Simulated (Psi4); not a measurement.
Psi4 was given this input:
```
memory 2 GB

molecule {
1 1
  C    -0.00000000   -0.00000000   -0.60033760
  N     0.00000000    0.00000000    0.53266898
  H    -0.00000000   -0.00000000   -1.67489223
  H     0.00000000    0.00000000    1.54823496
}

set basis aug-cc-pvdz

energy('pbe0')
print_variables()
```

Problem. Estimate the nuclear repulsion energy that PBE0/aug-cc-pVDZ in Psi4 returns for this input.

Solution. 29.5385 Eh

Problem. Predict the total energy from PBE0/aug-cc-pVDZ.

Solution. -93.600442 Ha

Problem. Give the number of basis functions at the level PBE0/aug-cc-pVDZ.

Solution. 64
